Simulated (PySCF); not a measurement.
Species: C6H4ClF.
SMILES: `Fc1ccc(cc1)Cl`

Theory: CAM-B3LYP/def2-SVPD in PySCF (dipole) on a GFN2-xTB geometry, gas phase.

Take the most abundant isotopes and a rigid rotor. 

Question: Give the principal moments of inertia and the rotational constants in MHz.

Answer: Ia = 88.49, Ib = 524.94, Ic = 613.43 u·Å²; 505379 MHz·u·Å²/I gives A = 5711, B = 962.7, C = 823.9 MHz.

Question: Classify the top.

Answer: A near-prolate asymmetric top: κ = (2 × 962.7 − 5711 − 823.9)/(5711 − 823.9) = -0.94.

Question: What does the inertial defect say?

Answer: Planar: Δ = Ic − Ia − Ib = 0.00 u·Å². For a rigid frame Δ = −2 Σ m c², so it vanishes when all atoms lie in the ab plane; here none is more than 0.01 Å from it.

Question: Give the coordinates in the principal-axis frame, origin at the centre of mass.

Answer: The sense of each axis is arbitrary; atoms in the order of the calculation.
| atom | mass (u) | a (Å) | b (Å) | c (Å) |
| --- | --- | --- | --- | --- |
| F1 | 18.998 | -3.149 | 0.000 | -0.001 |
| C2 | 12.000 | -1.802 | 0.000 | 0.000 |
| C3 | 12.000 | -1.131 | 1.210 | 0.001 |
| C4 | 12.000 | 0.253 | 1.207 | 0.001 |
| C5 | 12.000 | 0.935 | 0.000 | 0.000 |
| Cl6 | 34.969 | 2.662 | 0.000 | 0.000 |
| C7 | 12.000 | 0.253 | -1.207 | 0.000 |
| C8 | 12.000 | -1.130 | -1.210 | 0.001 |
| H9 | 1.008 | -1.686 | 2.134 | 0.000 |
| H10 | 1.008 | 0.799 | 2.137 | 0.002 |
| H11 | 1.008 | 0.800 | -2.137 | 0.001 |
| H12 | 1.008 | -1.686 | -2.133 | 0.002 |

Question: List the rotational levels J(Ka,Kc) to J = 4 (cm⁻¹).

Answer: Above 0(0,0):
J = 1: 1(0,1) 0.0596, 1(1,1) 0.2180, 1(1,0) 0.2226
J = 2: 2(0,2) 0.1787, 2(1,2) 0.3325, 2(1,1) 0.3464, 2(2,1) 0.8216, 2(2,0) 0.8217
J = 3: 3(0,3) 0.3571, 3(1,3) 0.5043, 3(1,2) 0.5321, 3(2,2) 1.0004, 3(2,1) 1.0009, 3(3,1) 1.8039, 3(3,0) 1.8039
J = 4: 4(0,4) 0.5944, 4(1,4) 0.7332, 4(1,3) 0.7795, 4(2,3) 1.2387, 4(2,2) 1.2402, 4(3,2) 2.0425, 4(3,1) 2.0425, 4(4,1) 3.1672, 4(4,0) 3.1672
The levels of one J sum to (2J + 1)J(J + 1)(A + B + C)/3.

The dipole components are |μa| = 0.10 D, |μb| = 0.00 D, |μc| = 0.00 D.

No frequency check. No vibrational averaging or centrifugal distortion is included, and the geometry carries the error of its method. Quadrupole hyperfine structure (35Cl) is left out.

The TDDFT CAM-B3LYP/def2-SVPD run behind this (12 atoms in its input) took 36 s of wall time on one thread (processor not recorded).
